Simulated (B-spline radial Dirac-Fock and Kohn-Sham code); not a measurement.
# Bh: L3-M23M23 lines in intermediate coupling

System: neutral bohrium, configuration [Rn] 5f14 6d5 7s2 (predicted ground configuration).

Method: Dirac-Fock (average of configuration) total-energy differences with a finite nucleus, the Breit interaction including its frequency dependence, and self-energy and vacuum-polarisation corrections. Computed with a radial atomic solver. The two-hole levels come from diagonalising the Coulomb interaction among the jj configurations; intensities are independent-particle Coulomb rates. Kinetic energies are from the vacuum level. Correlation energy is missing from these numbers. Open outer shells are spectators and are not coupled to the holes.

```
kinetic energy (eV)  J  leading jj holes (weight)  leading LS term (weight)  intensity (%)
             7259.0  0                M2M2 (1.00)                ³P0 (0.66)            0.2
             9277.5  2                M2M3 (1.00)                ¹D2 (0.67)           35.1
             9291.7  1                M2M3 (1.00)                ³P1 (1.00)           15.2
            11261.6  0                M3M3 (1.00)                ¹S0 (0.66)           11.8
            11291.2  2                M3M3 (1.00)                ³P2 (0.67)           37.8
```

The strongest line, by its leading LS label ³P2, lies at 11291.2 eV. The mean weight of the leading component is 1.00 in jj and 0.73 in LS coupling, so jj labels describe these levels better.
